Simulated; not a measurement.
Md V, 97 electrons, occupied as [Rn] 5f11. Method: scalar-relativistic Kohn-Sham, BP86, spin-polarised, spherical densities, finite nucleus; open shells are filled with parallel spins first (spin-orbit coupling, left out, can overturn this in heavy ions); Fermi nuclear charge, rms radius 5.89 fm (estimated from 0.836 A^(1/3) + 0.57 fm); computed with a radial shooting solver on a logarithmic mesh with Libxc functionals.

Radial electron density D(r) = 4 pi r^2 rho(r):

| r (bohr) | D(r) (e/bohr) | spin D(r) |
|---|---|---|
| 0.001835 | 70.53 | -0.0000514 |
| 0.002467 | 92.41 | -0.0000648 |
| 0.003291 | 115.0 | -0.0000768 |
| 0.004389 | 135.4 | -0.0000852 |
| 0.005901 | 148.8 | -0.0000896 |
| 0.007871 | 150.0 | -0.0000971 |
| 0.0105 | 140.5 | -0.000132 |
| 0.01411 | 130.8 | -0.000249 |
| 0.01882 | 139.2 | -0.000502 |
| 0.02511 | 171.3 | -0.000896 |
| 0.03376 | 202.3 | -0.00113 |
| 0.04502 | 193.4 | 0.000957 |
| 0.06005 | 164.1 | 0.0165 |
| 0.08073 | 177.2 | 0.0898 |
| 0.1077 | 199.9 | 0.307 |
| 0.1436 | 156.4 | 0.712 |
| 0.1931 | 131.1 | 1.03 |
| 0.2575 | 150.1 | 0.688 |
| 0.3435 | 101.5 | 0.0148 |
| 0.4581 | 56.17 | 0.631 |
| 0.6159 | 52.77 | 2.74 |
| 0.8215 | 37.15 | 3.67 |
| 1.096 | 21.56 | 2.58 |
| 1.473 | 11.26 | 1.02 |
| 1.965 | 3.748 | 0.220 |
| 2.621 | 0.5893 | 0.0208 |
| 3.523 | 0.03156 | 0.000555 |
| 4.699 | 0.0005343 | 0.00000275 |

D(r) has 5 maxima, at r = 0.00698, 0.0369, 0.104, 0.251, 0.555 bohr, and minima at 0.0148, 0.0650, 0.181, 0.521 bohr, inside which lie 1.81, 10.70, 30.23, 63.94 electrons.

Run time: the calculation behind this took 0.32 s (wall time) on one thread (processor not recorded).
